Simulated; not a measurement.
Consider the formal exchange of groups at the Si–C bond: `COC(N)[SiH3]` + `C=CS` → `C=C([SiH3])S` + `COCN`.

Isolated molecules relaxed with PBE0-D4/def2-TZVP; ΔE leaves out vibrations. CBS: MP2 limit from def2 TZ/QZ plus the TZ coupled-cluster correction, frozen cores. This one scheme is used for every species. DFT in def2-TZVPP. B3LYP here is the variant with VWN-RPA as its local correlation; programs differ in this. One conformer a species, not always the lowest.

Q: Is it downhill or uphill in electronic energy at CCSD(T)/CBS, and by how much? (An estimate is asked.)

A: Computed: Downhill: ΔE = -7.8 kcal/mol.

Q: What do these levels give: PBE-D4, r2SCAN-D4, B3LYP-D4, ωB97X-V, ωB97M-V, PBE, PBE0, B3LYP, HF/def2-TZVPP, MP2/def2-TZVPP, HF/def2-QZVPP, SCS-MP2/def2-QZVPP? (An estimate is asked.)

A: The calculation gave: PBE-D4 -7.0, r2SCAN-D4 -7.5, B3LYP-D4 -7.3, ωB97X-V -7.3, ωB97M-V -7.2, PBE -6.9, PBE0 -7.5, B3LYP -7.1, HF/def2-TZVPP -8.4, MP2/def2-TZVPP -9.0, HF/def2-QZVPP -8.3, SCS-MP2/def2-QZVPP -8.5 kcal/mol.

Largest T1 diagnostic among the species: 0.012.

Wall times of runs on species here: CCSD(T)/def2-QZVPP single point (2 runs), 47 s to 5.6 min each. They ran on 2 to 4 threads of AMD EPYC 7R13 or Intel Xeon Platinum 8488C, plus one NVIDIA H100 GPU for one of the runs. Shared hosts and GPUs; development build.
